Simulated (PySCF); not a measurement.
Labels have come off several samples. The candidates:

A. `N[Si@@H](C=O)N([SiH3])[SiH3]`
B. SMILES [C@H]1(OC)C(=C)[C@H]1C(=O)O
C. SMILES Cn1ncc(C(F)(F)F)n1
D. 2-methyl-[1,2,4]diazaphospholo[1,5-a]pyridine
E. SMILES C=C(C#N)C[SiH2]Cl

Spectrum 1. ¹H NMR (400 MHz, computed): δ 7.91 (m, 1H), 4.36 (s, 3H). ¹³C{¹H} NMR (computed): δ 145.5 (C), 138.4 (CH), 130.8 (C), 42.1 (CH3).

Spectrum 2. ¹H NMR (400 MHz, computed): δ 6.25 (br s, 1H), 6.04 (br s, 1H), 5.15 (t, 2H), 2.02 (t, 2H). ¹³C{¹H} NMR (computed): δ 139.8 (CH2), 123.6 (C), 123.6 (C), 30.0 (CH2).

Spectrum 3. ¹H NMR (400 MHz, computed): δ 6.25 (br s, 1H), 6.07 (br s, 1H), 5.97 (br s, 1H), 3.97 (m, 1H), 3.49 (s, 3H), 2.27 (m, 1H). ¹³C{¹H} NMR (computed): δ 173.6 (C), 141.4 (C), 117.4 (CH2), 64.6 (CH), 60.3 (CH3), 25.8 (CH).

Spectrum 4. ¹H NMR (400 MHz, computed): δ 11.95 (d, 1H), 4.92 (d, 1H), 4.76 (s, 6H), 1.24 (br s, 2H). ¹³C{¹H} NMR (computed): δ 253.3 (CH).

Spectrum 5. ¹H NMR (400 MHz, computed): δ 8.94 (m, 1H), 8.32 (m, 1H), 7.23 (m, 1H), 7.10 (m, 1H), 3.05 (m, 3H). ¹³C{¹H} NMR (computed): δ 188.6 (C), 174.9 (C), 137.5 (CH), 133.1 (CH), 127.2 (CH), 119.3 (CH), 21.6 (CH3).

Theory: coordinates at the GFN2-xTB level, NMR shieldings at PBE0/pcSseg-1/GIAO, in PySCF 2.14.0 with density-fitted response routines (non-relativistic, fast rotation and ring inversion assumed for equivalent nuclei, one computed conformer, in vacuum).

References, each an isolated molecule treated in the same way: ¹H, ¹³C vs TMS. Splittings of carbon signals by F and P are missing where no couplings were computed. Where no couplings were computed, multiplicities follow the n + 1 count of equivalent neighbours, and m marks all less simple cases (inequivalent or close neighbours, rings, F or P nearby). Acid and N–H amide carbonyl carbons lie up to 10 ppm further downfield in solution (hydrogen bonding). Shifts are as computed. Against solution values, carbons near 30 ppm lie about +3 ppm off and those near 130 ppm about +5 ppm. Of 1211 compounds with measured shifts, 218 miss one by over three times the rms of a fit or turn the order of signals round; such compounds aren't used in these exercises. OH and NH positions are gas-phase values without hydrogen bonding to other molecules.

Task: Which spectrum belongs to which compound?

Result: 1–C, 2–E, 3–B, 4–A, 5–D.

- Spectrum 1 (C): 4 ¹³C signals; δC 130.8 is a CF3 carbon; δC 42.1 is a methyl carbon bonded to N.
- Spectrum 2 (E): 4 ¹³C signals; δC 139.8 is a terminal =CH2 carbon; δC 123.6 is a nitrile carbon.
- Spectrum 3 (B): 6 ¹³C signals; δC 173.6 is a carboxylic acid carbon; δC 141.4 is a fully substituted alkene carbon.
- Spectrum 4 (A): a single ¹³C signal, at 253.3 ppm (carbonyl carbon); δH 1.24 is the hydrogen on a nitrogen bonded to Si; δH 11.95 is the hydrogen on a carbonyl carbon.
- Spectrum 5 (D): 7 ¹³C signals; δC 133.1 is an aromatic CH; δC 127.2 is an aromatic CH.

Time and hardware: 5 timed runs behind this (PBE0/pcSseg-1 NMR shielding; inputs of 13 to 17 atoms) took 21 to 71 s of wall time each (median 52 s), on one thread of various Arm Neoverse and Intel Xeon processors (where recorded). Some hosts were shared with other jobs.
